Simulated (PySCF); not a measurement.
CH2Cl5Si2, charge +1, singlet, at the geometry of the source list (a state made from the parent by changing its charge); DF-PBE0/def2-SVP in PySCF.

PySCF was given this input:
```python
from pyscf import gto, scf, dft

mol = gto.Mole()
mol.atom = '''
    Cl    3.383100   -0.915500   -0.534400
    Si    1.770200    0.152800   -0.251900
    Cl    1.908900    2.093400   -0.329600
    C     0.153500   -0.733700    0.067800
    Si   -1.526800    0.316900    0.167800
    Cl   -1.216500    1.702600    1.582400
    Cl   -2.973600   -0.963500    0.642600
    Cl   -1.746700    1.138900   -1.646200
    H     0.015000   -1.497300   -0.702000
    H     0.232700   -1.294700    1.003500
'''
mol.basis = 'def2-svp'
mol.charge = 1
mol.spin = 0
mol.verbose = 4
mol.build()

mf = dft.RKS(mol)
mf.xc = 'pbe0'
mf = mf.density_fit(auxbasis='def2-universal-jkfit')
mf.kernel()
```

**Question.** Write the output that PySCF gives for this input, abridged.

**Answer.** 
```
PySCF version 2.14.0

[INPUT] verbose = 4
[INPUT] num. atoms = 10
[INPUT] num. electrons = 120
[INPUT] charge = 1
[INPUT] spin (= nelec alpha-beta = 2S) = 0
[INPUT] symmetry False subgroup None
[INPUT] Mole.unit = angstrom
[INPUT] Symbol           X                Y                Z      unit          X                Y                Z       unit  Magmom
[INPUT]  1 Cl     3.383100000000  -0.915500000000  -0.534400000000 AA    6.393132452016  -1.730044267039  -1.009869640968 Bohr   0.0
[INPUT]  2 Si     1.770200000000   0.152800000000  -0.251900000000 AA    3.345193185705   0.288750151834  -0.476022010778 Bohr   0.0
[INPUT]  3 Cl     1.908900000000   2.093400000000  -0.329600000000 AA    3.607298199182   3.955952669165  -0.622853730657 Bohr   0.0
[INPUT]  4 C      0.153500000000  -0.733700000000   0.067800000000 AA    0.290072960121  -1.386492057593   0.128123431246 Bohr   0.0
[INPUT]  5 Si    -1.526800000000   0.316900000000   0.167800000000 AA   -2.885233846986   0.598854208875   0.317096043702 Bohr   0.0
[INPUT]  6 Cl    -1.216500000000   1.702600000000   1.582400000000 AA   -2.298851830533   3.217447699684   2.990302619512 Bohr   0.0
[INPUT]  7 Cl    -2.973600000000  -0.963500000000   0.642600000000 AA   -5.619289604007  -1.820751121018   1.214338007646 Bohr   0.0
[INPUT]  8 Cl    -1.746700000000   1.138900000000  -1.646200000000 AA   -3.300784621778   2.152209083267  -3.110867146259 Bohr   0.0
[INPUT]  9 H      0.015000000000  -1.497300000000  -0.702000000000 AA    0.028345891868  -2.829486926311  -1.326587739445 Bohr   0.0
[INPUT] 10 H      0.232700000000  -1.294700000000   1.003500000000 AA    0.439739269186  -2.446628413474   1.896340166001 Bohr   0.0

nuclear repulsion = 1036.03693706727
number of shells = 68
number of NR pGTOs = 290
number of NR cGTOs = 150
basis = def2-svp
ecp = {}

******** <class 'pyscf.df.df_jk.DFRKS'> ********
method = DFRKS
initial guess = minao
damping factor = 0
level_shift factor = 0
DIIS = <class 'pyscf.scf.diis.CDIIS'>
diis_start_cycle = 1
diis_space = 8
diis_damp = 0
SCF conv_tol = 1e-09
SCF conv_tol_grad = None
SCF max_cycles = 50
direct_scf = False
XC library pyscf.dft.libxc version 7.1.2
    S. Lehtola, C. Steigemann, M. J. T. Oliveira, and M. A. L. Marques,  SoftwareX 7, 1–5 (2018)
XC functionals = pbe0
    C. Adamo and V. Barone,  J. Chem. Phys. 110, 6158 (1999)
    M. Ernzerhof and G. E. Scuseria,  J. Chem. Phys. 110, 5029 (1999)
radial grids:
    Treutler-Ahlrichs [JCP 102, 346 (1995); DOI:10.1063/1.469408] (M4) radial grids

becke partition: Becke, JCP 88, 2547 (1988); DOI:10.1063/1.454033
pruning grids: <function nwchem_prune>
grids dens level: 3
symmetrized grids: False
atomic radii adjust function: <function treutler_atomic_radii_adjust>
small_rho_cutoff = 0
Set gradient conv threshold to 3.16228e-05
Initial guess from minao.
tot grids = 166496
******** <class 'pyscf.df.df.DF'> ********
auxbasis = def2-universal-jkfit
init E= -2918.56942918014
  HOMO = -0.349534667624271  LUMO = -0.103379699924557  gap/eV = 6.69822
cycle= 1 E= -2917.16490726741  delta_E=  1.4  |g|= 0.597  |ddm|= 3.59
  HOMO = -0.463308882346748  LUMO = -0.365434549615379  gap/eV = 2.66330
cycle= 2 E= -2917.07694348836  delta_E= 0.088  |g|= 0.834  |ddm|= 1.87
  HOMO = -0.471203877442508  LUMO = -0.29737094460613  gap/eV = 4.73024
cycle= 3 E= -2917.27790978152  delta_E= -0.201  |g|= 0.0795  |ddm|= 1.08
  HOMO = -0.477553154282848  LUMO = -0.294321469420748  gap/eV = 4.98599
cycle= 4 E= -2917.27934190329  delta_E= -0.00143  |g|= 0.033  |ddm|= 0.121
  HOMO = -0.478011643896347  LUMO = -0.291646106523343  gap/eV = 5.07126
cycle= 5 E= -2917.27964072415  delta_E= -0.000299  |g|= 0.00708  |ddm|= 0.0397
  HOMO = -0.477196816051465  LUMO = -0.291956910026019  gap/eV = 5.04063
cycle= 6 E= -2917.27965411174  delta_E= -1.34e-05  |g|= 0.00117  |ddm|= 0.00964
  HOMO = -0.477283216822441  LUMO = -0.292042186984693  gap/eV = 5.04067
cycle= 7 E= -2917.27965440482  delta_E= -2.93e-07  |g|= 0.000552  |ddm|= 0.00213
  HOMO = -0.477301114843861  LUMO = -0.29201758430442  gap/eV = 5.04182
cycle= 8 E= -2917.27965449379  delta_E= -8.9e-08  |g|= 7.3e-05  |ddm|= 0.000738
  HOMO = -0.477296151453611  LUMO = -0.292024425171471  gap/eV = 5.04150
cycle= 9 E= -2917.27965449527  delta_E= -1.48e-09  |g|= 2.21e-05  |ddm|= 0.000107
  HOMO = -0.477295065510869  LUMO = -0.292024334921119  gap/eV = 5.04147
cycle= 10 E= -2917.27965449541  delta_E= -1.37e-10  |g|= 5.09e-06  |ddm|= 3.95e-05
  HOMO = -0.477295453571029  LUMO = -0.292024179217009  gap/eV = 5.04149
Extra cycle  E= -2917.2796544954  delta_E= 2.27e-12  |g|= 5.53e-06  |ddm|= 1.56e-05
converged SCF energy = -2917.2796544954
```
